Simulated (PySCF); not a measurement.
PySCF job for Al(H)(Cl)2(SH2) (AlCl2H3S), SMILES S.[Cl][AlH][Cl] (of its parts, which are bonded in the computed structure), neutral, multiplicity 1, PBE0-D3(BJ)/def2-SVP. The structure is a stationary point at PBE0-D3(BJ)/def2-SVP.

```python
import numpy as np
from pyscf import gto, scf, dft, df
from pyscf.hessian import thermo

mol = gto.M(
    atom='''
    Al    0.72502931   -0.37479417    0.00000002
    H     2.29336573   -0.25465713    0.00000001
    Cl   -0.27403228   -0.93031404    1.79579490
    Cl   -0.27403228   -0.93031424   -1.79579480
    S    -0.03336197    2.06660204   -0.00000012
    H    -0.93392888    1.84601481    0.98565403
    H    -0.93392889    1.84601470   -0.98565423
    ''',
    basis='def2-SVP',
    charge=0,
    spin=0,
    max_memory=1600,
    verbose=3,
)
mf = dft.RKS(mol, xc='pbe0').density_fit(auxbasis='def2-universal-jkfit')
mf.disp = 'd3bj'
mf.grids.level = 3
mf.conv_tol = 1e-11
mf.max_cycle = 100
mf.kernel()

# [left out here: the lines that compute and print the analytic Hessian (its translational invariance restored by hand, since the grid's response is missing), thermochemistry and intensities]
```

Output:

```
converged SCF energy = -1561.93462110694

WARN: DFTD3 does not support analytical Hessian, using finite difference


WARN: Mole.unit (angstrom) is changed to Bohr

Mode                                 0                   1                   2
Irrep
Freq [cm^-1]                       62.4537            102.1837            130.2577
Reduced mass [au]                   1.0429             10.9277             11.0467
Force const [Dyne/A]                0.0024              0.0672              0.1104
Char temp [K]                      89.8570            147.0196            187.4119
Normal mode                   x     y     z       x     y     z       x     y     z
       0  Al                 0.00  0.00 -0.00   -0.00 -0.00  0.05    0.00 -0.05 -0.00
       1   H                 0.00 -0.00 -0.03   -0.00 -0.00  0.06    0.01 -0.15 -0.00
       2  Cl                 0.01  0.00  0.00    0.01 -0.08  0.03    0.01  0.07  0.05
       3  Cl                -0.01 -0.00  0.00   -0.01  0.08  0.03    0.01  0.07 -0.05
       4   S                -0.00 -0.00  0.03   -0.00 -0.00 -0.10   -0.02 -0.10  0.00
       5   H                -0.49 -0.18 -0.46   -0.04  0.13 -0.11   -0.01 -0.14  0.00
       6   H                 0.49  0.18 -0.46    0.04 -0.13 -0.11   -0.01 -0.14 -0.00
Mode                                 3                   4                   5
Irrep
Freq [cm^-1]                      167.2921            248.1826            408.0334
Reduced mass [au]                   9.2568             14.1150              1.5504
Force const [Dyne/A]                0.1526              0.5122              0.1521
Char temp [K]                     240.6961            357.0796            587.0692
Normal mode                   x     y     z       x     y     z       x     y     z
       0  Al                -0.10 -0.02 -0.00    0.06 -0.13  0.00   -0.03 -0.05  0.00
       1   H                -0.10  0.02 -0.00    0.06 -0.18 -0.00   -0.04  0.18 -0.00
       2  Cl                 0.03 -0.02  0.08   -0.00  0.01  0.00    0.02  0.02 -0.05
       3  Cl                 0.03 -0.02 -0.08   -0.00  0.01 -0.00    0.02  0.02  0.05
       4   S                 0.01  0.05  0.00   -0.04  0.10  0.00   -0.01 -0.04  0.00
       5   H                -0.02  0.18  0.00   -0.02  0.00 -0.00   -0.13  0.53  0.01
       6   H                -0.02  0.18 -0.00   -0.02  0.00  0.00   -0.13  0.53 -0.01
Mode                                 6                   7                   8
Irrep
Freq [cm^-1]                      456.6569            477.3754            558.2516
Reduced mass [au]                   1.1824              3.4897              3.3173
Force const [Dyne/A]                0.1453              0.4686              0.6091
Char temp [K]                     657.0277            686.8369            803.1998
Normal mode                   x     y     z       x     y     z       x     y     z
       0  Al                 0.00 -0.00 -0.04    0.11  0.03 -0.00   -0.00 -0.00 -0.13
       1   H                 0.00  0.00  0.11    0.09  0.31 -0.00   -0.00 -0.00 -0.46
       2  Cl                -0.01 -0.02  0.03   -0.04 -0.02  0.06   -0.03 -0.02  0.05
       3  Cl                 0.01  0.02  0.03   -0.04 -0.02 -0.06    0.03  0.02  0.05
       4   S                -0.00 -0.00 -0.03   -0.00 -0.02  0.00   -0.00  0.00  0.00
       5   H                 0.18 -0.62  0.01   -0.06  0.27  0.01   -0.06  0.17 -0.01
       6   H                -0.18  0.62  0.01   -0.06  0.27 -0.01    0.06 -0.17 -0.01
Mode                                 9                  10                  11
Irrep
Freq [cm^-1]                      586.4071            675.4583           1175.7329
Reduced mass [au]                   1.1134              1.2544              1.0376
Force const [Dyne/A]                0.2256              0.3372              0.8451
Char temp [K]                     843.7093            971.8341           1691.6178
Normal mode                   x     y     z       x     y     z       x     y     z
       0  Al                -0.02 -0.05 -0.00   -0.00 -0.00 -0.08   -0.00 -0.00  0.00
       1   H                -0.09  0.88 -0.00   -0.00  0.00  0.86   -0.00  0.02 -0.00
       2  Cl                 0.00  0.01 -0.00    0.00 -0.00  0.02    0.00 -0.00 -0.00
       3  Cl                 0.00  0.01  0.00   -0.00  0.00  0.02    0.00 -0.00  0.00
       4   S                 0.01  0.01 -0.00    0.00  0.00  0.01   -0.03 -0.00 -0.00
       5   H                 0.05 -0.23 -0.02   -0.06  0.15 -0.01    0.49  0.09  0.48
       6   H                 0.05 -0.23  0.02    0.06 -0.15 -0.01    0.49  0.09 -0.48
Mode                                12                  13                  14
Irrep
Freq [cm^-1]                     1997.0919           2698.1294           2720.3721
Reduced mass [au]                   1.0436              1.0356              1.0402
Force const [Dyne/A]                2.4523              4.4417              4.5353
Char temp [K]                    2873.3706           3882.0075           3914.0097
Normal mode                   x     y     z       x     y     z       x     y     z
       0  Al                 0.04  0.00  0.00   -0.00  0.00 -0.00   -0.00 -0.00  0.00
       1   H                -0.98 -0.07  0.00    0.00 -0.00  0.00    0.00  0.00 -0.00
       2  Cl                 0.00 -0.00  0.00   -0.00 -0.00  0.00    0.00  0.00 -0.00
       3  Cl                 0.00 -0.00 -0.00   -0.00 -0.00 -0.00   -0.00 -0.00 -0.00
       4   S                 0.00 -0.00 -0.00   -0.03 -0.01 -0.00    0.00  0.00 -0.03
       5   H                 0.00  0.00 -0.00    0.46  0.11 -0.51   -0.46 -0.11  0.50
       6   H                 0.00  0.00  0.00    0.46  0.11  0.51    0.46  0.11  0.50
temperature 298.1500 [K]
pressure 101325.00 [Pa]
Rotational constants [GHz] 2.14772 1.96573 1.15011
Symmetry number 1
Zero-point energy (ZPE) 0.02839 [Eh]   74550.551 [J/mol]
                           tot       elec      trans        rot        vib
Entropy [J/mol/K]       367.790      0.000    169.734    119.593     78.463
Cv [J/mol/K]             95.588      0.000     12.472     12.472     70.645
Cp [J/mol/K]            103.903      0.000     20.786     12.472     70.645
Internal energy [J/mol]                      3718.434   3718.434  86669.671
Internal energy [Eh]   -1561.89878  -1561.93462
Enthalpy [J/mol]                             6197.391   3718.434  86669.671
Enthalpy [Eh]          -1561.89783
Gibbs free energy [J/mol]                  -44408.655 -31938.291  63275.979
Gibbs free energy [Eh] -1561.93960
static polarisability / bohr^3: [[51.056 -0.9    0.   ]
 [-0.903 53.433  0.   ]
 [-0.    -0.    59.6  ]]
largest difference of analytic and finite-field dipole derivatives / e: 0.0015181590710415804
mode   freq/cm-1   IR/(km/mol)   Raman/(A^4/amu)   depolarisation
   1       62.45        19.990             0.818            0.750
   2      102.18         0.015             0.515            0.750
   3      130.26         7.423             1.114            0.733
   4      167.29        12.026             2.158            0.668
   5      248.18        53.586             1.980            0.201
   6      408.03        11.456             9.386            0.197
   7      456.66        31.212             7.796            0.750
   8      477.38        22.298             5.852            0.323
   9      558.25        22.677             7.435            0.750
  10      586.41       271.354            11.282            0.650
  11      675.46       247.495             6.724            0.750
  12     1175.73         0.236            15.119            0.743
  13     1997.09       162.518           150.692            0.124
  14     2698.13        15.668            94.467            0.072
  15     2720.37        18.378            56.129            0.750
max |gradient| / (hartree/bohr): 6.355009711749764e-05
APT charges: [ 1.564  -0.3829 -0.6151 -0.6151 -0.212   0.1306  0.1306]
```

The run converged.

Cost: around 3 core-minutes (rough).
